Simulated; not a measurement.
Reaction (ligand exchange at the Si–N bond): `N[SiH2]CCl` + PH₃ → `P[SiH2]CCl` + NH₃

Calculated with an electronic-structure code (gas phase, PBE0-D4/def2-TZVP geometries, no zero-point term in ΔE). CCSD(T)/CBS adds triple-zeta CCSD(T) − MP2 to the extrapolated MP2 energy (def2 sets, frozen cores). This one scheme is used for every species. DFT in def2-TZVPP. One conformer a species, not always the lowest.

`N[SiH2]CCl`:

Z-matrix (Å, degrees):
```
Si
C 1 1.888
N 1 1.711 2 115.1
H 1 1.488 2 107.2 3 -119.6
H 1 1.484 2 106.4 3 121.2
Cl 2 1.790 1 108.7 3 -57.7
H 2 1.092 1 112.3 3 -176.3
H 2 1.091 1 112.6 3 60.9
H 3 1.007 1 120.0 2 64.3
H 3 1.007 1 120.4 2 -81.1
```

PH₃:

```xyz
4

P     0.103   -0.045    0.570
H    -0.203    1.187   -0.067
H    -0.954   -0.733   -0.082
H     1.054   -0.409   -0.421
```

`P[SiH2]CCl`:

Z-matrix (Å, degrees):
```
Si
C 1 1.889
P 1 2.247 2 114.4
H 1 1.490 2 107.6 3 -120.3
H 1 1.485 2 108.5 3 121.6
Cl 2 1.784 1 110.5 3 -61.5
H 2 1.091 1 111.0 3 179.4
H 2 1.090 1 111.8 3 58.3
H 3 1.420 1 93.1 2 44.3
H 3 1.422 1 93.3 2 -49.6
```

NH₃:

Z-matrix (Å, degrees):
```
N
H 1 1.013
H 1 1.013 2 107.1
H 1 1.013 2 107.1 3 -114.5
```

CCSD(T)/CBS gives +27.9 kJ/mol.

(1) Another level gave +32.6 kJ/mol. Which?
A. BHLYP/def2-TZVPP
B. LDA (SPW92)/def2-TZVPP
C. ωB97M-V/def2-TZVPP
D. r2SCAN0-D4/def2-TZVPP

Largest T1 diagnostic among the species: 0.013.

## Answers

(1) C. ωB97M-V 32.6, LDA (SPW92) 22.6, BHLYP 41.5, r2SCAN0-D4 27.7 kJ/mol.

In def2-TZVPP, CCSD(T) changes the Hartree–Fock value by −19.5 kJ/mol (the triples alone add −3.6 kJ/mol) and MP2 changes it by −19.5 kJ/mol. The D4 term adds −4.9 kJ/mol with B3LYP and −2.8 kJ/mol with PBE0; it sums over pairs of atoms, weighted by their polarisabilities, and B3LYP, whose exchange is more repulsive, gets the larger term.

B3LYP here is the variant with VWN-RPA as its local correlation; programs differ in this.

CCSD(T)/CBS has its own doubt, a few kJ/mol and more with outer-core shells, so smaller differences from it don't rank the levels.

Wall times of runs on species here (4 to 10 atoms): PBE0-D4/def2-TZVPP single point (4 runs), 0.46 to 5 s each; r2SCAN0-D4/def2-TZVPP single point (4 runs), 0.86 to 9 s each; B97M-V/def2-TZVPP single point (4 runs), 1.2 to 17 s each; PBE0-D4/def2-TZVP relaxation (4 runs), 2.4 to 44 s each; CCSD(T)/def2-TZVPP single point (4 runs), 1 s to 7 min each; PBE0-D4/def2-TZVP vibrational analysis (4 runs), 7.5 s to 3.4 min each. They ran on 2 threads of various AMD EPYC, Arm Neoverse and Intel Xeon processors (where recorded). Some hosts were shared, so the times are rough. The program was a development build.
